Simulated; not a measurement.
The gradient vanishes at this geometry of CHF2 (point group C2v).

```xyz
4

C      0.0879     0.0000     0.0000
H      1.1695     0.0000     0.0000
F     -0.6287     1.1215     0.0000
F     -0.6287    -1.1215     0.0000
```
Charge 0, spin multiplicity 2.

### Question
Is this stationary point a minimum or a saddle point for PBE/def2-TZVP, unrestricted? Give the evidence from the Hessian.

### Answer
First-order saddle, 876i cm⁻¹. Vibrational wavenumbers (cm⁻¹): 876i, 524, 1146, 1167, 1304, 3245. The lowest imaginary mode moves mainly H2. Stepping along it and relaxing lowers the energy by 0.269 eV: the bonds are kept, in a shape that is pyramidal, angles summing to 339° (that point against this one: sorted bond angles differing by up to 9°), and the point group is then Cs (minimum). At the final point <S²> = 0.75.
